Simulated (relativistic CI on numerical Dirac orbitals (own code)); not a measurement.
**Fm3+: resonant inelastic scattering at the O4,5 edge**

Computed with this model: Dirac-Coulomb-Breit CI, orbitals from a KLI potential per configuration, a model potential for QED, valence Slater integrals scaled by 0.8, Kramers-Heisenberg scattering through one core-hole configuration in a parametric crystal field; configurations [Rn] 5f11 → [Xe] 4f14 5d9 5f12 6s2 6p6; 300 K; core-hole width 1 eV; summed over polarisations. Incident energies are the highest absorption maxima for each field (at most a few, so the weaker spin-orbit partner edge can be absent), on the computed scale of the free ion. Intensities are in per cent of the strongest line above 0.02 eV; levels within 1 cm⁻¹ are merged; final levels count from the ground level, the first row holds all elastic scattering, lines under 0.4 are left out and each table stops after 24 rows. The scale of the Slater integrals is a model choice and moves the terms in proportion.

Field parameters in Wybourne normalisation; cubic f-shell fields have B⁴₄ = √(5/14) B⁴₀ and B⁶₄ = −√(7/2) B⁶₀. The field is a parameter set, without covalency.

S is read from ⟨S²⟩ = S(S + 1).

D4h, B20 = -2330, B40 = -3550, B44 = 660, B60 = 950, B64 = -2010 cm⁻¹:

| Final level (eV) | Degeneracy | Irrep | S | 135.3 eV | 141.9 eV | 144.4 eV |
| --- | --- | --- | --- | --- | --- | --- |
| 0.000 | 2 | Γ6 | 1.41 | 128.3 | 163.6 | 244.2 |
| 0.024 | 2 | Γ7 | 1.42 | 17.9 | 17.9 | 24.9 |
| 0.064 | 2 | Γ7 | 1.42 | 18.2 | 17.8 | 26.2 |
| 0.065 | 2 | Γ6 | 1.42 | 11.9 | 10.8 | 16.7 |
| 0.111 | 2 | Γ7 | 1.42 | 9.6 | 5.5 | 10.3 |
| 0.127 | 2 | Γ6 | 1.42 | 7.5 | 5.9 | 9.2 |
| 0.147 | 2 | Γ6 | 1.41 | 7.7 | 4.5 | 9.9 |
| 0.158 | 2 | Γ7 | 1.41 | 3.6 | 2.1 | 4.1 |
| 1.188 | 2 | Γ7 | 1.02 | 0.0 | 0.2 | 0.7 |
| 1.398 | 2 | Γ6 | 1.03 | 0.1 | 1.0 | 1.1 |
| 1.403 | 2 | Γ6 | 1.01 | 0.1 | 0.5 | 0.4 |
| 1.409 | 2 | Γ7 | 1.02 | 0.0 | 0.4 | 1.1 |
| 1.428 | 2 | Γ7 | 1.03 | 0.1 | 0.9 | 1.3 |
| 1.440 | 2 | Γ7 | 1.04 | 0.4 | 5.9 | 6.1 |
| 1.445 | 2 | Γ6 | 1.02 | 0.1 | 0.9 | 0.7 |
| 1.609 | 2 | Γ7 | 1.46 | 0.8 | 6.6 | 46.7 |
| 1.653 | 2 | Γ7 | 1.45 | 0.3 | 2.2 | 14.5 |
| 1.661 | 2 | Γ6 | 1.46 | 0.1 | 1.0 | 8.4 |
| 1.664 | 2 | Γ7 | 1.46 | 0.2 | 1.2 | 9.6 |
| 1.683 | 2 | Γ6 | 1.43 | 0.1 | 0.6 | 4.3 |
| 1.693 | 2 | Γ6 | 1.45 | 0.1 | 0.5 | 4.3 |
| 1.706 | 2 | Γ7 | 1.46 | 0.0 | 0.3 | 2.1 |
| 1.781 | 2 | Γ6 | 1.00 | 0.0 | 0.1 | 0.8 |
| 2.726 | 2 | Γ6 | 1.12 | 0.0 | 0.0 | 0.5 |

Oh, B40 = -5810, B60 = 1880 cm⁻¹:

```
Final level (eV)  Degeneracy  Irrep     S  135.4 eV  141.9 eV  144.5 eV
           0.000           2     Γ7  1.42     199.2     283.6     355.8
           0.014           2     Γ6  1.41      47.9      45.3      64.5
           0.019           4     Γ8  1.42      79.7     112.1     143.7
           0.183           4     Γ8  1.41      44.0      26.3      49.7
           0.198           4     Γ8  1.41      44.3      28.3      57.8
           1.170           4     Γ8  0.99       0.5       0.7       1.2
           1.242           4     Γ8  1.03       0.6       1.1       2.7
           1.350           2     Γ6  1.02       0.1       1.0       1.4
           1.373           4     Γ8  1.07       0.5       6.0      17.5
           1.409           2     Γ7  1.12       0.2       2.4      13.7
           1.490           4     Γ8  1.02       1.2      14.2       7.3
           1.656           4     Γ8  1.42       1.1       9.9      62.6
           1.678           2     Γ7  1.39       0.7       4.8      26.9
           1.717           4     Γ8  1.41       1.6       4.6      43.0
           1.717           2     Γ7  1.46       1.0       2.9      22.8
           1.754           2     Γ6  1.45       0.5       1.4      13.2
           1.866           4     Γ8  1.02       0.3       1.2       6.7
           2.552           4     Γ8  1.21       0.1       0.2       0.8
           2.562           4     Γ8  1.24       0.1       0.3       3.8
           2.744           4     Γ8  1.12       0.2       0.3       3.3
           2.753           2     Γ7  1.17       0.1       0.4       1.9
           2.794           4     Γ8  1.43       0.4       2.4      35.4
           2.853           2     Γ6  1.44       0.1       0.2       2.5
           2.890           4     Γ8  1.44       0.4       1.4      24.9
```

For the first field the strongest loss at the lowest incident energy is the level at 0.06 eV (S = 1.42, against 1.42 in the thermal ground state). Levels of other spin, the first over 8 % at 3.17 eV, appear because spin-orbit coupling of the core hole, and in heavier ions of the valence shell too, mixes spins.
